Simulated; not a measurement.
Born–Oppenheimer molecular dynamics of F3GeHO (6 atoms, charge 0, multiplicity 1). It starts from a relaxed structure.

These are results of an electronic-structure code, RKS PBE-D4/def2-SVP, not measurements.

| Property | Result |
| --- | --- |
| ensemble | NVE (velocity Verlet) |
| time step | 0.5 fs |
| steps asked | 100 |
| starting velocities drawn for | 3000 K |
| seed | 881716 |

Frames 2.5 fs apart, positions in Å.

Velocities at 5 fs (Å/ps):

```
Ge -5.36 2.01 3.81
O -4.00 -1.37 7.44
H -46.47 -39.54 -20.02
F 2.91 1.89 -18.25
F 15.01 2.34 -1.78
F 8.42 -8.67 0.28
```

```xyz
6
Properties=species:S:1:pos:R:3 time_fs=5 energy_less_start_eV=0.387 T=2260
Ge -0.048 0.006 0.053
O -0.015 -0.034 1.832
H -0.996 -0.422 1.933
F 1.636 0.023 -0.619
F -0.737 1.391 -0.627
F -0.785 -1.433 -0.625
6
Properties=species:S:1:pos:R:3 time_fs=7.5 energy_less_start_eV=0.647 T=1759
Ge -0.060 0.010 0.062
O -0.031 -0.040 1.849
H -1.022 -0.486 1.898
F 1.640 0.027 -0.663
F -0.701 1.399 -0.632
F -0.764 -1.454 -0.624
6
Properties=species:S:1:pos:R:3 time_fs=10 energy_less_start_eV=0.625 T=1793
Ge -0.069 0.013 0.070
O -0.060 -0.051 1.863
H -0.896 -0.487 1.904
F 1.637 0.032 -0.703
F -0.668 1.411 -0.639
F -0.743 -1.472 -0.621
6
Properties=species:S:1:pos:R:3 time_fs=12.5 energy_less_start_eV=0.657 T=1732
Ge -0.074 0.015 0.077
O -0.085 -0.058 1.871
H -0.869 -0.554 1.979
F 1.626 0.036 -0.739
F -0.639 1.426 -0.647
F -0.722 -1.487 -0.616
6
Properties=species:S:1:pos:R:3 time_fs=15 energy_less_start_eV=0.773 T=1515
Ge -0.076 0.014 0.084
O -0.104 -0.061 1.874
H -0.953 -0.694 2.105
F 1.607 0.039 -0.769
F -0.612 1.445 -0.656
F -0.701 -1.498 -0.610
6
Properties=species:S:1:pos:R:3 time_fs=17.5 energy_less_start_eV=0.725 T=1606
Ge -0.075 0.013 0.089
O -0.132 -0.070 1.875
H -0.899 -0.735 2.197
F 1.580 0.042 -0.793
F -0.589 1.467 -0.666
F -0.680 -1.506 -0.601
6
Properties=species:S:1:pos:R:3 time_fs=20 energy_less_start_eV=0.726 T=1605
Ge -0.072 0.010 0.092
O -0.166 -0.083 1.876
H -0.737 -0.692 2.236
F 1.547 0.045 -0.811
F -0.568 1.489 -0.675
F -0.660 -1.511 -0.591
6
Properties=species:S:1:pos:R:3 time_fs=22.5 energy_less_start_eV=0.619 T=1803
Ge -0.067 0.006 0.094
O -0.192 -0.086 1.869
H -0.685 -0.782 2.327
F 1.508 0.047 -0.823
F -0.550 1.510 -0.682
F -0.640 -1.513 -0.579
6
Properties=species:S:1:pos:R:3 time_fs=25 energy_less_start_eV=0.880 T=1311
Ge -0.060 0.002 0.095
O -0.215 -0.084 1.859
H -0.666 -0.914 2.401
F 1.465 0.048 -0.830
F -0.533 1.530 -0.686
F -0.622 -1.513 -0.566
6
Properties=species:S:1:pos:R:3 time_fs=27.5 energy_less_start_eV=0.672 T=1704
Ge -0.052 -0.002 0.095
O -0.241 -0.087 1.853
H -0.567 -0.910 2.337
F 1.421 0.048 -0.833
F -0.518 1.546 -0.687
F -0.605 -1.512 -0.552
6
Properties=species:S:1:pos:R:3 time_fs=30 energy_less_start_eV=0.871 T=1332
Ge -0.044 -0.005 0.093
O -0.267 -0.089 1.847
H -0.447 -0.886 2.212
F 1.379 0.048 -0.833
F -0.505 1.558 -0.683
F -0.591 -1.510 -0.538
6
Properties=species:S:1:pos:R:3 time_fs=32.5 energy_less_start_eV=0.809 T=1440
Ge -0.037 -0.008 0.091
O -0.289 -0.076 1.834
H -0.369 -1.057 2.148
F 1.342 0.046 -0.832
F -0.494 1.566 -0.676
F -0.579 -1.510 -0.525
```

Of the whole run (50 fs, mean temperature of the second half 1238 K): The conserved energy stayed within 1.5 meV per atom of its start (net change 0.3 meV per atom), so the integration is sound. A run of 0.05 ps of so small a system gives no equilibrium averages.

The run took 4 min on 1 thread of Arm Neoverse V1 (shared host), peak memory 0.12 GiB.
